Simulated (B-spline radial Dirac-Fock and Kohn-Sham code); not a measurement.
Lr⁹⁵⁺: eigenvalues, ΔSCF and the reference

System: Lr⁹⁵⁺, configuration 1s2 2s2 2p4.

The density-functional columns are spherical, spin-unpolarised Dirac-Kohn-Sham results without Breit or QED terms: −ε is minus the orbital energy of the initial state and ΔSCF the difference of two total energies. The reference in the last column comes from relaxed Dirac-Fock hole states (ΔSCF) with Breit and QED corrections and a finite nucleus. All numbers are from a B-spline atomic structure program, in eV; a selection of levels is shown. The Kohn-Sham columns are given as differences from the reference. For the 1s level of heavy atoms much of the gap between ΔSCF and the reference is the Breit and QED part, -1025.0 eV here; for other levels the error of the functional can be larger.

```
level  LDA −ε − DF  LDA ΔSCF − DF  Dirac-Fock
    K        +35.0        +1062.6    165332.1
   L1       -146.9         +107.8     41147.9
 L2,3       -156.6         +111.7     35785.0
```

Values without a named source are computed, but for edge energies of neutral atoms, which are taken from tables.
